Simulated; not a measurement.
Am77+, 18 electrons, occupied as [Ar]. Calculated with a radial shooting solver on a logarithmic mesh with Libxc functionals: Dirac Kohn-Sham, exchange-only PBE, spin-unpolarised, spherical densities, finite nucleus; Fermi nuclear charge, rms radius 5.9048 fm.

Unscreened Slater integrals over Kohn-Sham orbitals (hartree). Large and small components are both included. Empty in this configuration: 3d3/2.

integral           value
F0(3p3/2,3p3/2)   6.4569
F2(3p3/2,3p3/2)   3.1788
F0(3p3/2,3p1/2)   6.8318
G2(3p3/2,3p1/2)   3.1106
F0(3p3/2,3s1/2)   6.6030
G1(3p3/2,3s1/2)   4.2171
F0(3p3/2,2p3/2)   8.5563
F2(3p3/2,2p3/2)   2.2872
G0(3p3/2,2p3/2)  0.93322
G2(3p3/2,2p3/2)   1.0194
F0(3p3/2,3d3/2)   6.8830
F2(3p3/2,3d3/2)   3.1892
G1(3p3/2,3d3/2)   3.1457
G3(3p3/2,3d3/2)   2.1441
F0(3p1/2,3p1/2)   7.3197
F0(3p1/2,3s1/2)   7.0163
G1(3p1/2,3s1/2)   4.2357
F0(3p1/2,2p3/2)   9.4699
G2(3p1/2,2p3/2)   1.0629
F0(3p1/2,3d3/2)   7.3813
G1(3p1/2,3d3/2)   3.9925
F0(3s1/2,3s1/2)   6.7805
F0(3s1/2,2p3/2)   8.8035
G1(3s1/2,2p3/2)  0.92141
F0(3s1/2,3d3/2)   7.0842
G2(3s1/2,3d3/2)   2.7725
F0(2p3/2,2p3/2)   17.062
F2(2p3/2,2p3/2)   8.0966
F0(2p3/2,3d3/2)   9.5965
F2(2p3/2,3d3/2)   3.2086
G1(2p3/2,3d3/2)   2.8875
G3(2p3/2,3d3/2)   1.6668
F0(3d3/2,3d3/2)   7.6353
F2(3d3/2,3d3/2)   3.9142

Cost: the run behind this took 0.06 s on one thread (processor not recorded).
